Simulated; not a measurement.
Start from `C[SiH]1[CH2][AlH]1` and change one atom or group to get `C[SiH2][SiH]1[CH2][AlH]1`.

PBE0-D4/def2-TZVP geometries, multiplicity 1. Each molecule was computed in one conformer, which needn't be the lowest.

```json
{"property": "LUMO energy (ωB97M-V/def2-TZVPP) / eV", "`C[SiH]1[CH2][AlH]1`": "-0.03"}
{"property": "HOMO energy (PBE/def2-TZVPP) / eV", "`C[SiH]1[CH2][AlH]1`": "-4.84"}
{"property": "HOMO–LUMO gap (ωB97M-V/def2-TZVPP) / eV", "`C[SiH]1[CH2][AlH]1`": "7.71"}
{"property": "HOMO–LUMO gap (PBE/def2-TZVPP) / eV", "`C[SiH]1[CH2][AlH]1`": "2.39"}
{"property": "size of the dipole moment (ωB97M-V/def2-TZVPP) / D", "`C[SiH]1[CH2][AlH]1`": "0.62"}
{"property": "HOMO energy (ωB97M-V/def2-TZVPP) / eV", "`C[SiH]1[CH2][AlH]1`": "-7.74"}
```

(1) What does the change do to each property? (Estimate.)

Results:

(1) The program gave:
```
                                          property  `C[SiH2][SiH]1[CH2][AlH]1`  shift
             LUMO energy (ωB97M-V/def2-TZVPP) / eV                       -0.18  -0.15
                 HOMO energy (PBE/def2-TZVPP) / eV                       -4.96  -0.12
           HOMO–LUMO gap (ωB97M-V/def2-TZVPP) / eV                        7.64  -0.07
               HOMO–LUMO gap (PBE/def2-TZVPP) / eV                        2.38  -0.01
size of the dipole moment (ωB97M-V/def2-TZVPP) / D                        0.71   0.09
             HOMO energy (ωB97M-V/def2-TZVPP) / eV                       -7.82  -0.08
```

Dipoles are sizes alone; their direction can turn.

Wall-clock times of runs on species here (11 to 14 atoms): PBE0-D4/def2-TZVPP single point (2 runs), 3.2 to 5 s each on 2 to 4 threads; B97M-V/def2-TZVPP single point, 9 s on 2 threads; PBE0-D4/def2-TZVP relaxation (2 runs), 51 to 62 s each on 2 to 4 threads; PBE0-D4/def2-TZVP vibrational analysis, 2.3 min on 2 threads. They ran on AMD EPYC 9B14 or Arm Neoverse V1. The hosts were shared, so the times are rough. The program was a development build.
